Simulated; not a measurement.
Question: Lr68+, configuration [Ar] 3d10 4s2 4p5. All-electron calculation, scalar-relativistic Kohn-Sham, exchange-only LDA, spin-polarised, spherical densities, point nucleus; open shells are filled with parallel spins first (spin-orbit coupling, left out, can overturn this in heavy ions). Program: a radial shooting solver on a logarithmic mesh with Libxc functionals. Some entries of the table are withheld. Estimate them.

orbital  occ.  eigenvalue (hartree)  <r^2> (bohr^2)
1s up       1             -5829.898       0.0001857
1s down     1             -5829.828       0.0001857
2s up       1             -1269.704        0.002727
2s down     1             -1269.659        0.002727
2p up       3             -1036.132        0.002631
2p down     3             -1036.075        0.002631
3s up       1             -443.5074         0.01713
3s down     1             -443.4466         0.01713
3p up       3             -379.5130         0.01919
3p down     3             -379.4454         0.01919
3d up       5             -336.1080         0.01594
3d down     5             -336.0462         0.01594
4s up       1             -214.1507         0.06670
4s down     1             -213.9332         0.06669
4p up       3             -190.4817         0.07614
4p down     2             -190.2605         0.07615
4d up       0             -173.1922             (1)
4d down     0             -172.9806             (2)
5s up       0             -125.4917          0.1878
5s down     0             -125.3725          0.1880

Answer: 
(1) 4d up <r^2> (bohr^2): 0.07520
(2) 4d down <r^2> (bohr^2): 0.07520

Timing: the run behind this took 0.2 s of wall time on one thread (processor not recorded).
